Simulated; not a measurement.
WSMe4 (C4H12SW). Charge 0, multiplicity 1. Geometry PBE0-D4/def2-SVP.

```xyz
18

W     0.281   -0.256   -0.554
S     1.172   -1.069   -2.312
C    -0.885   -1.715    0.490
H    -1.675   -2.103   -0.174
H    -1.352   -1.290    1.393
H    -0.248   -2.565    0.782
C    -1.652    0.571   -0.954
H    -2.106    0.999   -0.046
H    -2.318   -0.209   -1.356
H    -1.566    1.361   -1.718
C     0.785    1.807   -0.291
H     0.441    2.390   -1.161
H     1.879    1.916   -0.228
H     0.330    2.222    0.622
C     1.551   -0.480    1.153
H     2.510    0.033    0.976
H     1.768   -1.547    1.317
H     1.085   -0.065    2.062
```

In the def2 sets W takes a core potential; there is no spin–orbit coupling. B3LYP takes the VWN-RPA correlation.

Problem. Estimate the orbital energies around the gap (eV) with PBE-D4/def2-TZVP, r2SCAN-D4/def2-TZVP, B3LYP-D4/def2-TZVP, B3LYP-D4/def2-TZVPD, ωB97M-V/def2-TZVP.

Solution. 
```tsv
orbital	PBE-D4/def2-TZVP	r2SCAN-D4/def2-TZVP	B3LYP-D4/def2-TZVP	B3LYP-D4/def2-TZVPD	ωB97M-V/def2-TZVP
HOMO−13	-10.50	-10.92	-11.82	-11.83	-14.59
HOMO−12	-10.00	-10.41	-11.29	-11.30	-14.01
HOMO−11	-10.00	-10.41	-11.29	-11.30	-14.01
HOMO−10	-9.75	-10.15	-11.04	-11.05	-13.70
HOMO−9	-9.75	-10.14	-11.04	-11.05	-13.70
HOMO−8	-9.50	-9.91	-10.79	-10.80	-13.44
HOMO−7	-8.78	-9.14	-10.02	-10.03	-12.56
HOMO−6	-8.63	-8.91	-9.72	-9.73	-12.35
HOMO−5	-7.94	-8.33	-9.13	-9.14	-11.69
HOMO−4	-7.70	-8.02	-8.77	-8.78	-11.30
HOMO−3	-7.45	-7.76	-8.52	-8.53	-11.06
HOMO−2	-7.45	-7.76	-8.52	-8.53	-11.06
HOMO−1	-6.12	-6.37	-7.04	-7.05	-9.41
HOMO	-6.12	-6.37	-7.04	-7.05	-9.41
LUMO	-4.18	-3.98	-3.40	-3.41	-0.98
LUMO+1	-2.09	-1.95	-1.56	-1.59	0.45
LUMO+2	-2.04	-1.94	-1.51	-1.56	0.56
LUMO+3	-2.04	-1.94	-1.51	-1.56	0.56
LUMO+4	-0.37	0.22	0.05	-0.25	1.46
LUMO+5	1.02	1.36	1.52	0.39	3.31
```

Wall times with 18 atoms in the input: PBE-D4/def2-TZVP single point, 2.3 s; B3LYP-D4/def2-TZVP single point, 3.7 s; r2SCAN-D4/def2-TZVP single point, 4.2 s; B3LYP-D4/def2-TZVPD single point, 6.5 s; wB97M-V/def2-TZVP single point, 11 s. They ran on 4 threads of Intel Xeon Platinum 8581C. Launch command: `dft run in.yaml --threads 4 --pin off --events-out ev --progress --plain --max-ram 4787MiB`. Each time covers all that its run computed. The hosts were shared, so the times are rough. The program was a development build.
